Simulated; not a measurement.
All-electron atom: Pt2+ in [Kr] 4d10 4f14 5p6 5d8 6s2 (not the ground configuration).

All-electron calculation, scalar-relativistic Kohn-Sham, PBE, spin-unpolarised, spherical densities, finite nucleus; Fermi nuclear charge, rms radius 5.427 fm. Program: a radial shooting solver on a logarithmic mesh with Libxc functionals.

Energy parts (eV):
total: -500713.35
kinetic: 558119.81
electron-nucleus: -1241378.56
Hartree: 192140.14
exchange-correlation: -9594.73

Orbitals (lengths in bohr, moments of r in powers of bohr; r(90%) holds 90 % of the orbital's charge):
orbital  occ.  eigenvalue (eV)  r(90%)       <r^4>
1s          2        -78436.09  0.0313   4.520e-07
2s          2        -13811.35   0.112  0.00006659
2p          6        -11978.51   0.106  0.00005364
3s          2        -3272.944   0.274    0.002415
3p          6        -2738.878   0.281    0.002641
3d         10        -2158.690   0.264    0.002031
4s          2        -732.7382   0.595     0.05457
4p          6        -557.4911   0.641     0.07277
4d         10        -344.2783   0.698      0.1013
4f         14        -107.1284   0.823      0.2064
5p          6         -88.1224    1.55       2.496
5d          8         -33.7971    2.15       9.357
6s          2         -25.4173    3.36       55.24

The highest occupied level is 6s at -25.417 eV. The electron density at the nucleus is 2.114e+06 e/bohr^3 (large components only). The density falls to 0.001 e/bohr^3 at r = 3.85 bohr. Summed over all electrons, <r^2> = 48.31 bohr^2, which gives a Langevin (diamagnetic) susceptibility term of -38.3 x 10^-6 cm^3/mol.

The calculation behind this took 0.18 s on one thread (processor not recorded).
